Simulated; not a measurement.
# Nudged elastic band run: BCl₃H₄Si

Input file:

```yaml
crystal:
  periodic: [false, false, false]
  atoms:
    - { symbol: B, position_ang: [-0.727129, -0.347725, 0.806939] }
    - { symbol: Si, position_ang: [0.290812, 1.23338, 0.065184] }
    - { symbol: Cl, position_ang: [-2.470615, -0.409594, 0.746599] }
    - { symbol: Cl, position_ang: [0.11177, -1.661991, 1.632693] }
    - { symbol: H, position_ang: [0.84, -2.143778, -0.95526] }
    - { symbol: Cl, position_ang: [0.336824, -1.633938, -2.026615] }
    - { symbol: H, position_ang: [-0.344097, 1.745024, -1.184754] }
    - { symbol: H, position_ang: [0.237545, 2.320683, 1.096554] }
    - { symbol: H, position_ang: [1.72489, 0.897939, -0.181338] }
basis:
  gaussian: { orbitals: def2-SVP }
hamiltonian:
  xc: pbe0
  dispersion: d4
neb:
  order_check: false
  images: 5
  f_tol: 0.2
  max_iterations: 60
  final_atoms:
    - { symbol: B, position_ang: [-1.09902618, -1.78004762, 0.43813033] }
    - { symbol: Si, position_ang: [0.87726992, 1.42538773, -0.34829582] }
    - { symbol: Cl, position_ang: [-2.30050839, -0.53630807, 0.20329198] }
    - { symbol: Cl, position_ang: [-0.25488258, -1.89504964, 1.95778718] }
    - { symbol: H, position_ang: [0.93006823, 0.03306808, -0.88771571] }
    - { symbol: Cl, position_ang: [-0.74491066, -2.90122452, -0.84615834] }
    - { symbol: H, position_ang: [-0.15014923, 2.20738257, -1.09822668] }
    - { symbol: H, position_ang: [0.52459867, 1.38397118, 1.10099188] }
    - { symbol: H, position_ang: [2.21754023, 2.06282029, -0.5198028] }
  initial_path:
    images:
      - { positions_ang: [[-0.727129, -0.347725, 0.806939], [0.290812, 1.23338, 0.065184], [-2.470615, -0.409594, 0.746599], [0.11177, -1.661991, 1.632693], [0.84, -2.143778, -0.95526], [0.336824, -1.633938, -2.026615], [-0.344097, 1.745024, -1.184754], [0.237545, 2.320683, 1.096554], [1.72489, 0.897939, -0.181338]] }
      - { positions_ang: [[-0.6469623, -0.52914181, 0.63920688], [0.3531522, 1.20143799, 0.01253092], [-2.38295347, -0.44456913, 0.61040339], [0.17381692, -1.62498244, 1.66656933], [0.62414914, -1.6329627, -0.87230687], [0.18979481, -1.8293011, -1.80857168], [-0.28456396, 1.7750251, -1.18950256], [0.17919596, 2.11289537, 1.12664779], [1.7943707, 0.97159873, -0.1849752]] }
      - { positions_ang: [[-0.56679561, -0.71055861, 0.47147475], [0.41549241, 1.16949599, -0.04012216], [-2.29529194, -0.47954427, 0.47420779], [0.23586384, -1.58797389, 1.70044567], [0.40829827, -1.1221474, -0.78935374], [0.04276563, -2.02466421, -1.59052837], [-0.22503092, 1.80502619, -1.19425111], [0.12084692, 1.90510775, 1.15674158], [1.8638514, 1.04525845, -0.1886124]] }
      - { positions_ang: [[-0.48662891, -0.89197542, 0.30374263], [0.47783261, 1.13755398, -0.09277525], [-2.20763041, -0.5145194, 0.33801218], [0.29791076, -1.55096533, 1.734322], [0.19244741, -0.61133211, -0.70640061], [-0.10426356, -2.22002731, -1.37248505], [-0.16549789, 1.83502729, -1.19899967], [0.06249789, 1.69732012, 1.18683537], [1.9333321, 1.11891818, -0.19224961]] }
      - { positions_ang: [[-0.69076133, -1.18799949, 0.34853853], [0.61097838, 1.23349856, -0.17794877], [-2.23858974, -0.52178229, 0.29310545], [0.11364631, -1.6656601, 1.8088104], [0.43832102, -0.39653204, -0.76683898], [-0.31781259, -2.44709305, -1.19704281], [-0.16038167, 1.95914571, -1.16540867], [0.21653148, 1.59287047, 1.15822087], [2.02806814, 1.43355222, -0.30143401]] }
      - { positions_ang: [[-0.89489376, -1.48402356, 0.39333443], [0.74412415, 1.32944315, -0.2631223], [-2.26954906, -0.52904518, 0.24819871], [-0.07061813, -1.78035487, 1.88329879], [0.68419462, -0.18173198, -0.82727735], [-0.53136163, -2.67415878, -1.02160058], [-0.15526545, 2.08326414, -1.13181768], [0.37056507, 1.48842083, 1.12960638], [2.12280419, 1.74818626, -0.4106184]] }
      - { positions_ang: [[-1.09902618, -1.78004762, 0.43813033], [0.87726992, 1.42538773, -0.34829582], [-2.30050839, -0.53630807, 0.20329198], [-0.25488258, -1.89504964, 1.95778718], [0.93006823, 0.03306808, -0.88771571], [-0.74491066, -2.90122452, -0.84615834], [-0.15014923, 2.20738257, -1.09822668], [0.52459867, 1.38397118, 1.10099188], [2.21754023, 2.06282029, -0.5198028]] }
```

Command:

```bash
$ dft run input.yaml --threads 2 --pin off --max-ram 3072MiB --backend cpu --events-out ev --progress --plain --runs-dir out
```

Output, in part (warnings, iteration lines, the closing report on the highest movable image, with atoms numbered from 0):

```
NEB end point (image 0): max|allowed force component| = 4.559e-3 eV/Å (the criterion of neb.relax_end_points is 4.000e-2)
NEB end point (image 6): max|allowed force component| = 2.487e-2 eV/Å (the criterion of neb.relax_end_points is 4.000e-2)
NEB iter   1: max|band force component| = 1.353e1 eV/Å  barrier→ = 1.7748 eV  barrier← = 2.7189 eV  Δτ_max = 0.2000 Å  (171 SCF iters)
NEB iter   2: max|band force component| = 3.798e0 eV/Å  barrier→ = 0.6528 eV  barrier← = 1.5969 eV  Δτ_max = 0.2000 Å  (163 SCF iters)
NEB iter   3: max|band force component| = 6.717e0 eV/Å  barrier→ = 0.5271 eV  barrier← = 1.4712 eV  Δτ_max = 0.1003 Å  (159 SCF iters)
NEB iter   4: max|band force component| = 1.415e0 eV/Å  barrier→ = 0.5141 eV  barrier← = 1.4582 eV  Δτ_max = 0.1169 Å  (142 SCF iters)
NEB iter   5: max|band force component| = 9.713e-1 eV/Å  barrier→ = 0.6092 eV  barrier← = 1.5533 eV  CI = image 3  Δτ_max = 0.2000 Å  (143 SCF iters)
NEB iter   6: max|band force component| = 2.102e0 eV/Å  barrier→ = 0.9585 eV  barrier← = 1.9025 eV  CI = image 3  Δτ_max = 0.1022 Å  (147 SCF iters)
NEB iter   7: max|band force component| = 6.446e-1 eV/Å  barrier→ = 0.9254 eV  barrier← = 1.8695 eV  CI = image 3  Δτ_max = 0.0925 Å  (144 SCF iters)
NEB iter   8: max|band force component| = 4.648e-1 eV/Å  barrier→ = 0.8851 eV  barrier← = 1.8292 eV  CI = image 3  Δτ_max = 0.1606 Å  (141 SCF iters)
NEB iter   9: max|band force component| = 5.955e0 eV/Å  barrier→ = 0.8734 eV  barrier← = 1.8175 eV  CI = image 3  Δτ_max = 0.0833 Å  (143 SCF iters)
NEB iter  10: max|band force component| = 1.762e0 eV/Å  barrier→ = 0.8702 eV  barrier← = 1.8143 eV  CI = image 3  Δτ_max = 0.1593 Å  (144 SCF iters)
NEB iter  11: max|band force component| = 7.110e-1 eV/Å  barrier→ = 0.8693 eV  barrier← = 1.8134 eV  CI = image 3  Δτ_max = 0.1962 Å  (131 SCF iters)
NEB iter  12: max|band force component| = 4.049e0 eV/Å  barrier→ = 0.8690 eV  barrier← = 1.8130 eV  CI = image 3  Δτ_max = 0.0977 Å  (144 SCF iters)
NEB iter  13: max|band force component| = 3.166e0 eV/Å  barrier→ = 0.8687 eV  barrier← = 1.8128 eV  CI = image 3  Δτ_max = 0.1946 Å  (140 SCF iters)
NEB iter  14: max|band force component| = 1.212e0 eV/Å  barrier→ = 0.8686 eV  barrier← = 1.8127 eV  CI = image 3  Δτ_max = 0.1355 Å  (139 SCF iters)
NEB iter  15: max|band force component| = 2.007e0 eV/Å  barrier→ = 0.8686 eV  barrier← = 1.8127 eV  CI = image 3  Δτ_max = 0.0676 Å  (139 SCF iters)
NEB iter  16: max|band force component| = 5.651e-1 eV/Å  barrier→ = 0.8686 eV  barrier← = 1.8126 eV  CI = image 3  Δτ_max = 0.1336 Å  (116 SCF iters)
NEB iter  17: max|band force component| = 9.013e-1 eV/Å  barrier→ = 0.8685 eV  barrier← = 1.8126 eV  CI = image 3  Δτ_max = 0.0688 Å  (130 SCF iters)
NEB iter  18: max|band force component| = 2.158e-1 eV/Å  barrier→ = 0.8685 eV  barrier← = 1.8126 eV  CI = image 3  Δτ_max = 0.1343 Å  (136 SCF iters)
NEB iter  19: max|band force component| = 3.551e0 eV/Å  barrier→ = 0.8685 eV  barrier← = 1.8126 eV  CI = image 3  Δτ_max = 0.0699 Å  (118 SCF iters)
NEB iter  20: max|band force component| = 4.796e-1 eV/Å  barrier→ = 0.8685 eV  barrier← = 1.8126 eV  CI = image 3  Δτ_max = 0.0967 Å  (113 SCF iters)
NEB iter  21: max|band force component| = 1.241e-1 eV/Å  barrier→ = 0.8685 eV  barrier← = 1.8126 eV  CI = image 3  Δτ_max = 0.0000 Å  (246 SCF iters)
Total energy: -46156.93420430 eV, -1696.2360457143 hartree
Atom 0 at    -0.499765    -0.787546     0.383623 Å, force    -0.000119    -0.000916     0.003803 eV/Å
Atom 1 at     0.437910     1.079356    -0.057181 Å, force     0.000483    -0.000949    -0.001345 eV/Å
Atom 2 at    -2.255535    -0.567525     0.399084 Å, force     0.000586     0.000301    -0.001148 eV/Å
Atom 3 at     0.322987    -1.542274     1.756639 Å, force     0.000122     0.000875    -0.001791 eV/Å
Atom 4 at     0.212845    -0.661542    -0.878440 Å, force    -0.000400     0.000674     0.000283 eV/Å
Atom 5 at    -0.040860    -2.052158    -1.395179 Å, force    -0.000007     0.000121    -0.000638 eV/Å
Atom 6 at    -0.138299     1.771148    -1.245716 Å, force     0.000639    -0.000448     0.000554 eV/Å
Atom 7 at     0.038239     1.768569     1.202567 Å, force    -0.000270     0.000267     0.000152 eV/Å
Atom 8 at     1.922480     0.991972    -0.165395 Å, force    -0.001033     0.000075     0.000130 eV/Å
Dipole moment:     0.177753     0.338770    -0.094690 e Å
```

It converged. The threshold of 0.2 eV/Å is loose, so the images may lie well off the minimum-energy path. Neighbouring images differ by up to 1.5 eV, so the band resolves the path poorly. Another band between the same ends (5 images) ends at a top of the same energy, where a vibrational analysis finds 1 clearly imaginary mode. The orbitals stay closed-shell, which can raise the energy where a bond breaks towards radicals; this wasn't checked here.

Final band (atoms are numbered from 1 in the order of the input):

```json
{"image": "0", "path coordinate (Å)": "0.00", "energy (eV)": "0.00", "B1–Si2 (Å)": "2.02", "H5–Cl6 (Å)": "1.29", "B1–Cl6 (Å)": "3.29"}
{"image": "1", "path coordinate (Å)": "1.01", "energy (eV)": "0.03", "B1–Si2 (Å)": "2.02", "H5–Cl6 (Å)": "1.29", "B1–Cl6 (Å)": "3.18"}
{"image": "2", "path coordinate (Å)": "2.02", "energy (eV)": "0.21", "B1–Si2 (Å)": "2.03", "H5–Cl6 (Å)": "1.29", "B1–Cl6 (Å)": "3.06"}
{"image": "3", "path coordinate (Å)": "3.03", "energy (eV)": "0.87", "B1–Si2 (Å)": "2.14", "H5–Cl6 (Å)": "1.51", "B1–Cl6 (Å)": "2.23"}
{"image": "4", "path coordinate (Å)": "4.11", "energy (eV)": "-0.60", "B1–Si2 (Å)": "2.88", "H5–Cl6 (Å)": "2.36", "B1–Cl6 (Å)": "1.78"}
{"image": "5", "path coordinate (Å)": "5.20", "energy (eV)": "-0.91", "B1–Si2 (Å)": "3.61", "H5–Cl6 (Å)": "3.04", "B1–Cl6 (Å)": "1.75"}
{"image": "6", "path coordinate (Å)": "6.28", "energy (eV)": "-0.94", "B1–Si2 (Å)": "3.85", "H5–Cl6 (Å)": "3.38", "B1–Cl6 (Å)": "1.74"}
```

Time of the run: 4.4 min on 2 threads of Arm Neoverse V2 (shared host), peak memory 0.26 GiB.
